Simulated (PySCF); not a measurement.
PySCF calculation with coordinates at the GFN2-xTB level and σ from GIAO-PBE0/pcSseg-1; rapidly exchanging positions averaged, no relativistic terms, isolated molecule, one computed conformer.

Chemical shifts δ = σref − σ; 1H (31.72 ppm) and 13C (186.93 ppm) vs TMS, all at this level. Shifts are as computed. Against solution values, carbons near 30 ppm lie about +3 ppm off and those near 130 ppm about +5 ppm. Of 1211 compounds with measured shifts, 218 miss one by over three times the rms of a fit or turn the order of signals round; such compounds aren't used in these exercises. OH and NH positions are gas-phase values without hydrogen bonding to other molecules.

Q: Order these molecules by the shift of their most shielded carbon, lowest δ first.
A. CC#C/C=C(\C)O[SiH2]CF
B. C=C[Si@H](/C=C\C=C\F)OC
C. O=C1CC[C@@H]1F
D. C#Cc1pcc(C=C)c(C)p1

A: A (5.9 ppm, propargylic methyl carbon), C (22.3 ppm, sp3 CH2 in a ring), D (28.0 ppm, methyl carbon on an aromatic ring), B (53.1 ppm, methyl carbon bonded to O).

Q: Order these molecules by the shift of their most deshielded carbon, lowest δ first.
A. C#Cc1pcc(C=C)c(C)p1
B. O=C1CC[C@@H]1F
C. CC#C/C=C(/CCF)[SiH2]O

A: C (163.2 ppm, fully substituted alkene carbon), A (193.6 ppm, substituted aromatic carbon), B (210.8 ppm, ketone carbonyl carbon).

Q: How many 13C and 1H signals does each give (equivalence by symmetry and fast rotation, but not about amide C–N or C=N bonds)? `C#Cc1pcc(C=C)c(C)p1`, `O=C1CC[C@@H]1F`, `CC#C/C=C(\C)O[SiH2]CF`, `C=C[Si@H](/C=C\C=C\F)OC`, `CC#C/C=C(/CCF)[SiH2]O`

A: C#Cc1pcc(C=C)c(C)p1: 9 C, 6 H; O=C1CC[C@@H]1F: 4 C, 5 H; CC#C/C=C(\C)O[SiH2]CF: 7 C, 5 H; C=C[Si@H](/C=C\C=C\F)OC: 7 C, 9 H; CC#C/C=C(/CCF)[SiH2]O: 7 C, 6 H.

Timing: 5 timed runs behind this (PBE0/pcSseg-1 NMR shielding; inputs of 11 to 21 atoms) took 8.6 s to 2 min of wall time each (median 61 s), on one thread of various Arm Neoverse processors. The hosts were shared, so the times are rough.
